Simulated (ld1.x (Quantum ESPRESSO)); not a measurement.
# vanadium (V): ultrasoft pseudisation with LDA (PZ), scalar-relativistic reference atom.

The input file (ld1.x (Quantum ESPRESSO) 7.5):

```
&input
   title='V', zed=23., rel=1, dft='PZ', iswitch=3,
   config='[Ar] 3d3 4s0 4p0 4f-2',
   nld=4, rlderiv=2.70, eminld=-6.0, emaxld=5.0, deld=0.02
 /
 &inputp
   pseudotype=3, tm=.true., lloc=-1, rcloc=1.15,
   nlcc=.true., new_core_ps=.true., rcore=1.15,
   file_pseudopw='V.UPF', file_wfcaegen='ae.wfc', file_wfcncgen='nc.wfc', file_beta='beta', file_chi='chi', file_wfcusgen='us.wfc'
 /
8
4S  1  0   0.00   0.00  1.80  2.45  0.0
4S  1  0   0.00   0.40  1.80  2.45  0.0
3P  2  1   6.00   0.00  1.35  1.55  0.0
4P  3  1   0.00   0.00  1.35  1.55  0.0
3D  3  2   3.00   0.00  1.30  1.50  0.0
3D  3  2   0.00  -1.05  1.30  1.50  0.0
4F  4  3  -2.00   0.05  2.05  2.50  0.0
4F  4  3  -2.00   1.55  2.05  2.50  0.0
 &test
   configts(1)='3p6 3d3 4s0 4p0'
 /
```

Command:

```bash
ld1.x < V.in > V.out
```

Output (shortened: banner, matrices, multipoles, cross overlaps and the repeated all-electron block are left out):

```
Program LD1 v.7.5
     --------------------------- All-electron run ----------------------------

     V
     scalar relativistic calculation

     atomic number is 23.00
     dft =PZ   lsd =0 sic =0 latt =0  beta=0.20 tr2=1.0E-14
     Exchange-correlation= PZ
                           (   1   1   0   0   0   0   0)
     mesh =1181 r(mesh) = 100.93793 a.u. xmin = -7.00 dx = 0.01250
     1 Ry =  13.60569312 eV, c = 137.03599908

     n l     nl                  e(Ry)          e(Ha)          e(eV)
     1 0     1S 1( 2.00)      -394.5457      -197.2728     -5368.0675
     2 0     2S 1( 2.00)       -45.3915       -22.6957      -617.5828
     2 1     2P 1( 6.00)       -38.1727       -19.0864      -519.3663
     3 0     3S 1( 2.00)        -6.3539        -3.1769       -86.4489
     3 1     3P 1( 6.00)        -4.4519        -2.2259       -60.5710
     3 2     3D 1( 3.00)        -1.5865        -0.7932       -21.5848
     4 0     4S 1( 0.00)        -1.3149        -0.6575       -17.8906
     4 1     4P 1( 0.00)        -0.9510        -0.4755       -12.9390

     final scf error:  5.6E-15 reached in  30 iterations

     Etot =   -1892.463673 Ry,    -946.231837 Ha,  -25748.279986 eV

     Ekin =    1909.048836 Ry,     954.524418 Ha,   25973.932617 eV
     Encl =   -4483.034498 Ry,   -2241.517249 Ha,  -60994.791642 eV
     Eh   =     767.044038 Ry,     383.522019 Ha,   10436.165790 eV
     Exc  =     -85.522049 Ry,     -42.761024 Ha,   -1163.586751 eV

     normalization and overlap integrals

     s(1S/1S) =  1.000000  <r> =   0.0666  <r2> =    0.0060  r(max) =   0.0435
     s(2S/2S) =  1.000000  <r> =   0.3091  <r2> =    0.1129  r(max) =   0.2565
     s(2P/2P) =  1.000000  <r> =   0.2744  <r2> =    0.0928  r(max) =   0.2074
     s(3S/3S) =  1.000000  <r> =   0.9505  <r2> =    1.0431  r(max) =   0.8204
     s(3P/3P) =  1.000000  <r> =   1.0163  <r2> =    1.2174  r(max) =   0.8411
     s(3D/3D) =  1.000000  <r> =   1.3172  <r2> =    2.2225  r(max) =   0.8843
     s(4S/4S) =  1.000000  <r> =   2.7675  <r2> =    8.6625  r(max) =   2.4339
     s(4P/4P) =  1.000000  <r> =   3.2630  <r2> =   12.0993  r(max) =   2.8634

     ------------------------ End of All-electron run ------------------------

     --------------------- Generating US pseudopotential ---------------------

      Generating local potential from pseudized AE potential:
      Matching radius rcloc =   1.1500

      Local pseudo, rcloc= 1.150 Estimated cut-off energy=    18.02 Ry

      Computing core charge for nlcc:

       r > 1.16 : true rho core
      Core charge pseudized with two Bessel functions
      Integrated core pseudo-charge :   2.81

      Wfc   4S  rcut= 1.803  Using Troullier-Martins method
      Wfc-us  4S rcutus= 2.434  Estimated cut-off energy=     7.48 Ry

      Wfc   4S  rcut= 1.803  Using Troullier-Martins method
      Wfc-us  4S rcutus= 2.434  Estimated cut-off energy=    10.63 Ry

      Wfc   3P  rcut= 1.336  Using Troullier-Martins method
      Wfc-us  3P rcutus= 1.552  Estimated cut-off energy=    34.55 Ry

      Wfc   4P  rcut= 1.336  Using Troullier-Martins method
      Wfc-us  4P rcutus= 1.552  Estimated cut-off energy=    63.98 Ry

      Wfc   3D  rcut= 1.303  Using Troullier-Martins method
      Wfc-us  3D rcutus= 1.514  Estimated cut-off energy=    50.03 Ry

      Wfc   3D  rcut= 1.303  Using Troullier-Martins method
      Wfc-us  3D rcutus= 1.514  Estimated cut-off energy=    53.02 Ry

      Wfc   4F  rcut= 2.043  Using Troullier-Martins method
      Wfc-us  4F rcutus= 2.496  Estimated cut-off energy=    23.21 Ry

      Wfc   4F  rcut= 2.043  Using Troullier-Martins method
      Wfc-us  4F rcutus= 2.496  Estimated cut-off energy=    25.34 Ry

     ------------------- End of pseudopotential generation -------------------

     Computing logarithmic derivative in   2.70682
     Computing logarithmic derivative in   2.70682
     Computing the partial wave expansion
     R is outside the sphere for l=    0 j= 0.00
     R is outside the sphere for l=    0 j= 0.00
     R is outside the sphere for l=    1 j= 0.00
     R is outside the sphere for l=    1 j= 0.00
     R is outside the sphere for l=    2 j= 0.00
     R is outside the sphere for l=    2 j= 0.00
     R is outside the sphere for l=    3 j= 0.00
     R is outside the sphere for l=    3 j= 0.00

     ---------------------- Testing the pseudopotential ----------------------

     V
     scalar relativistic calculation

     atomic number is 23.00   valence charge is 11.00
     dft =PZ   lsd =0 sic =0 latt =0  beta=0.20 tr2=1.0E-14
     mesh =1181 r(mesh) = 100.93793 xmin = -7.00 dx = 0.01250

     n l     nl             e AE (Ry)        e PS (Ry)    De AE-PS (Ry)
     2 1     3P   1( 6.00)       -4.45188       -4.45188        0.00000
     3 2     3D   1( 3.00)       -1.58646       -1.58646        0.00000
     1 0     4S   1( 0.00)       -1.31493       -1.31493        0.00000
     3 1     4P   1( 0.00)       -0.95100       -0.85589       -0.09511  !

     eps = 2.8E-18  iter =  4

     Etot =   -1892.463673 Ry,    -946.231837 Ha,  -25748.279986 eV
     Etotps =   -98.381513 Ry,     -49.190757 Ha,   -1338.548678 eV

     Ekin =      37.465996 Ry,      18.732998 Ha,     509.750850 eV
     Encl =    -204.877290 Ry,    -102.438645 Ha,   -2787.497540 eV
     Ehrt =      66.150358 Ry,      33.075179 Ha,     900.021468 eV
     Ecxc =     -17.543129 Ry,      -8.771564 Ha,    -238.686425 eV
     (Ecc =      -3.292535 Ry,      -1.646267 Ha,     -44.797218 eV)
     Epseu=      20.422552 Ry,      10.211276 Ha,     277.862969 eV

     ---------------------- End of pseudopotential test ----------------------
```

Note: ghost state, extra bound levels that the all-electron valence spectrum of the same l lacks: s at -165.1 eV (p not tested). A true bound ghost makes a file unfit for plane-wave use. Its overlap operator is not positive definite in a basis up to 400 Ry (lowest eigenvalue p -0.23), so the file is unfit for use: the generalised eigenproblem breaks down once the basis is large enough, and its test numbers describe a broken file.

Generation and configuration tests took about 1.7 s on one core of a shared server CPU.

Transferability test of the new file with ld1.x, input:

```
&input
   title='V', zed=23., rel=1, dft='PZ', iswitch=2,
   config='[Ar] 3d3 4s0 4p0 4f-2'
 /
 &test
   file_pseudo='V.UPF', nconf=10,
   configts(1)='3p6 3d3 4s0 4p0',
   configts(2)='3p6 3d3 4s2 4p0',
   configts(3)='3p6 3d3 4s1 4p0',
   configts(4)='3p6 3d2 4s0 4p0',
   configts(5)='3p6 3d3.5 4s1.5 4p0',
   configts(6)='3p6 3d1 4s0 4p0',
   configts(7)='3p6 3d4 4s0 4p0',
   configts(8)='3p6 3d3 4s1.5 4p0',
   configts(9)='3p6 3d3 4s0 4p0', lsdts(9)=1,
   configts(10)='3p6 3d3 4s2 4p0', lsdts(10)=1
 /
```

```bash
ld1.x < V.test.in > V.test.out
```

Pseudopotential blocks of its output, shortened (energy terms left out):

```
     ---------------------- Testing the pseudopotential ----------------------

     n l     nl             e AE (Ry)        e PS (Ry)    De AE-PS (Ry)
     2 1     3P   1( 6.00)       -4.45188       -4.45188        0.00000
     3 2     3D   1( 3.00)       -1.58646       -1.58646        0.00000
     1 0     4S   1( 0.00)       -1.31493       -1.31493        0.00000
     3 1     4P   1( 0.00)       -0.95100       -0.85589       -0.09511  !

     eps = 2.8E-18  iter =  4

     Etot =   -1892.463673 Ry,    -946.231837 Ha,  -25748.279986 eV
     Etotps =   -98.381513 Ry,     -49.190757 Ha,   -1338.548678 eV

     ---------------------- End of pseudopotential test ----------------------

          ---------------------- Testing the pseudopotential ----------------------

     n l     nl             e AE (Ry)        e PS (Ry)    De AE-PS (Ry)
     2 1     3P   1( 6.00)       -3.23060       -3.23553        0.00493
     3 2     3D   1( 3.00)       -0.39543       -0.39780        0.00237
     1 0     4S   1( 2.00)       -0.35668       -0.35630       -0.00038
     3 1     4P   1( 0.00)       -0.11246       -0.07505       -0.03741  !

     eps = 7.2E-15  iter = 13

     Etot =   -1894.116398 Ry,    -947.058199 Ha,  -25770.766454 eV
     Etotps =  -100.033769 Ry,     -50.016884 Ha,   -1361.028759 eV
     dEtot_ae =      -1.652725 Ry
     dEtot_ps =      -1.652255 Ry,   Delta E=      -0.000470 Ry

     ---------------------- End of pseudopotential test ----------------------

          ---------------------- Testing the pseudopotential ----------------------

     n l     nl             e AE (Ry)        e PS (Ry)    De AE-PS (Ry)
     2 1     3P   1( 6.00)       -3.79539       -3.79833        0.00294
     3 2     3D   1( 3.00)       -0.94936       -0.95081        0.00146
     1 0     4S   1( 1.00)       -0.82069       -0.82034       -0.00034
     3 1     4P   1( 0.00)       -0.51586       -0.44999       -0.06587  !

     eps = 7.0E-15  iter =  9

     Etot =   -1893.532739 Ry,    -946.766369 Ha,  -25762.825365 eV
     Etotps =   -99.450439 Ry,     -49.725220 Ha,   -1353.092160 eV
     dEtot_ae =      -1.069066 Ry
     dEtot_ps =      -1.068926 Ry,   Delta E=      -0.000139 Ry

     ---------------------- End of pseudopotential test ----------------------

          ---------------------- Testing the pseudopotential ----------------------

     n l     nl             e AE (Ry)        e PS (Ry)    De AE-PS (Ry)
     2 1     3P   1( 6.00)       -5.67894       -5.69448        0.01553  !
     3 2     3D   1( 2.00)       -2.73507       -2.74479        0.00972  !
     1 0     4S   1( 0.00)       -2.03454       -2.03269       -0.00185
     3 1     4P   1( 0.00)       -1.59207       -1.45085       -0.14122  !

     eps = 3.0E-15  iter = 29

     Etot =   -1890.320566 Ry,    -945.160283 Ha,  -25719.121524 eV
     Etotps =   -96.233716 Ry,     -48.116858 Ha,   -1309.326410 eV
     dEtot_ae =       2.143107 Ry
     dEtot_ps =       2.147797 Ry,   Delta E=      -0.004690 Ry

     ---------------------- End of pseudopotential test ----------------------

          ---------------------- Testing the pseudopotential ----------------------

     n l     nl             e AE (Ry)        e PS (Ry)    De AE-PS (Ry)
     2 1     3P   1( 6.00)       -3.08599       -3.08615        0.00016
     3 2     3D   1( 3.50)       -0.28037       -0.28040        0.00003
     1 0     4S   1( 1.50)       -0.32378       -0.32383        0.00005
     3 1     4P   1( 0.00)       -0.09612       -0.05924       -0.03688  !

     eps = 3.6E-15  iter = 37

     Etot =   -1894.114374 Ry,    -947.057187 Ha,  -25770.738911 eV
     Etotps =  -100.032301 Ry,     -50.016150 Ha,   -1361.008783 eV
     dEtot_ae =      -1.650701 Ry
     dEtot_ps =      -1.650787 Ry,   Delta E=       0.000087 Ry

     ---------------------- End of pseudopotential test ----------------------
```

The test run then stopped with an error in chargeps: “negative rho”.
